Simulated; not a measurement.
One composition, many first guesses: Ge2H10Si2. Multiplicity 1 throughout.

The numbers are results of PBE0/def2-TZVP, restricted, not measurements.

```
                       start  first stationary point  final structure  point group  ΔE (kcal/mol)
-  -------------------------  ----------------------  ---------------  -----------  -------------
A   [GeH3][SiH2][SiH2][GeH3]                 minimum       same bonds          C2h            6.3
B   [SiH3][SiH2][GeH2][GeH3]                 minimum       same bonds           C1            3.7
C  [SiH3][GeH]([SiH3])[GeH3]                 minimum       same bonds           Cs            0.0
D  [SiH3][SiH]([GeH3])[GeH3]                 minimum       same bonds           Cs            5.6
E   [SiH3][GeH2][SiH2][GeH3]                 minimum       same bonds           Cs            3.6
F   [SiH3][GeH2][GeH2][SiH3]                 minimum       same bonds           C2            0.9
```

ΔE is the electronic energy of the final structure above the lowest one found. Bonds are judged by distance (1.2 times the sum of covalent radii, 1.32 for bridging hydrogen, 1.5 where pieces are held stiffly; atoms across a flat four-ring of two O, N, S or halogen bridges, and doubly bridged s-block atoms, are not joined). These are local relaxations, not a global search. Each isomer stands in the conformation that its start led to.
